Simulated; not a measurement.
Geometry optimisation, UKS r2SCAN/6-31G.

Input file:

```yaml
crystal:
  periodic: [false, false, false]
  atoms:
    - { symbol: Si, position_ang: [-0.464972, -0.732817, 0.770375] }
    - { symbol: O, position_ang: [0.871711, 1.96821, 0.253352] }
    - { symbol: O, position_ang: [-0.702801, -1.999943, -0.387939] }
    - { symbol: C, position_ang: [-0.487176, -0.539071, -1.073758] }
    - { symbol: H, position_ang: [0.825219, 1.367881, -0.514498] }
    - { symbol: F, position_ang: [0.932769, -0.733587, 1.688305] }
    - { symbol: F, position_ang: [-1.712978, -0.362198, 1.813311] }
    - { symbol: H, position_ang: [1.708239, 1.804992, 0.731728] }
    - { symbol: H, position_ang: [-1.386608, -0.225433, -1.598887] }
    - { symbol: H, position_ang: [0.416698, -0.548033, -1.68189] }
magnetization:
  spin_polarized: true
basis:
  gaussian: { orbitals: "6-31G" }
hamiltonian:
  xc: r2scan
relax:
  f_tol: 0.03
  max_steps: 50
```

Run as:

```bash
$ dft run input.yaml --threads 2 --pin off --max-ram 3072MiB --backend cpu --events-out ev --progress --plain --runs-dir out
```

Task: Where does it end, and by what steps?

Result: The run converged. Limits of this set-up: no polarisation functions. After 18 steps the energy has fallen by 0.746 eV; H5 moved furthest, 1.20 Å. Joined: Si1–O2 (3.06 → 2.07 Å).

| step | energy less start (eV) | largest force component (eV/Å) | accepted |
| --- | --- | --- | --- |
| 0 | 0.0000 | 0.495 | yes |
| 1 | -0.0429 | 1.745 | yes |
| 2 | -0.1088 | 2.534 | yes |
| 3 | -0.3222 | 1.573 | yes |
| 4 | -0.5690 | 0.777 | yes |
| 5 | -0.6094 | 1.028 | yes |
| 6 | -0.6754 | 0.492 | yes |
| 7 | -0.7032 | 0.254 | yes |
| 8 | -0.7067 | 0.482 | yes |
| 9 | -0.6827 | 0.643 | no |
| 10 | -0.7202 | 0.159 | yes |
| 11 | -0.7319 | 0.067 | yes |
| 12 | -0.7336 | 0.040 | yes |
| 13 | -0.7413 | 0.094 | yes |
| 14 | -0.7437 | 0.168 | yes |
| 15 | -0.7452 | 0.151 | yes |
| 16 | -0.7454 | 0.073 | yes |
| 17 | -0.7463 | 0.070 | yes |
| 18 | -0.7465 | 0.027 | yes |

```xyz
10
Properties=species:S:1:pos:R:3
Si -0.190 -0.394 0.493
O 0.832 1.403 0.429
O -0.842 -1.895 -0.134
C -0.509 -0.817 -1.269
H 0.435 2.257 0.188
F 1.161 -0.750 1.450
F -1.312 0.384 1.483
H 1.548 1.469 1.088
H -1.408 -0.497 -1.795
H 0.284 -1.161 -1.932
```

Whether the end is a true minimum wasn't checked by a vibrational analysis.

Run time: 66 s on 2 threads of Intel(R) Xeon(R) Platinum 8488C (Sapphire Rapids) (shared host), peak memory 0.28 GiB.
